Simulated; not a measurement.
Q: Species: Th4+. Configuration: [Xe] 4f14 5d9 6s2 6p6 7p1 (not the ground configuration). Method: Dirac Kohn-Sham, PBEsol, spin-unpolarised, spherical densities, finite nucleus; open shells fill j = l - 1/2 first; Fermi nuclear charge, rms radius 5.7848 fm; computed with a radial shooting solver on a logarithmic mesh with Libxc functionals. Some entries of the table are withheld. Estimate them.

orbital  occ.  eigenvalue (hartree)  <1/r> (bohr^-1)  <r^2> (bohr^2)
1s1/2       2             -4030.549            117.8       0.0002789
2s1/2       2             -748.1280            29.65        0.004122
2p1/2       2             -721.6694            29.63        0.002850
2p3/2       4             -595.5926            22.21        0.004018
3s1/2       2             -188.7813            10.81         0.02665
3p1/2       2             -176.6031            10.73             (1)
3p3/2       4             -147.7286            8.774             (2)
3d3/2       4             -128.0140            8.678         0.02268
3d5/2       6             -122.0850            8.274         0.02432
4s1/2       2             -48.73745            4.632          0.1243
4p1/2       2             -43.26103            4.525          0.1243
4p3/2       4             -35.81299            3.850          0.1525
4d3/2       4             -26.97050            3.668             (3)
4d5/2       6             -25.59185            3.527             (4)
4f5/2       6             -13.98896            3.250          0.1585
4f7/2       8             -13.63716            3.197          0.1632
5s1/2       2             -12.03808            2.043          0.5416
5p1/2       2              -9.93891            1.934          0.5910
5p3/2       4              -8.20805            1.689          0.7232
5d3/2       4              -5.10586            1.472          0.9227
5d5/2       5              -4.84619            1.421          0.9783
6s1/2       2              -3.13728           0.8994           2.447
6p1/2       2              -2.49006           0.8134           2.943
6p3/2       4              -2.14816           0.7212           3.606
7p1/2       1              -0.97605           0.3780           12.89
7p3/2       0              -0.89304           0.3468           15.09

A: 
(1) 3p1/2 <r^2> (bohr^2): 0.02398
(2) 3p3/2 <r^2> (bohr^2): 0.03014
(3) 4d3/2 <r^2> (bohr^2): 0.1530
(4) 4d5/2 <r^2> (bohr^2): 0.1621

The run behind this needed 0.17 s of wall time on one thread (processor not recorded).
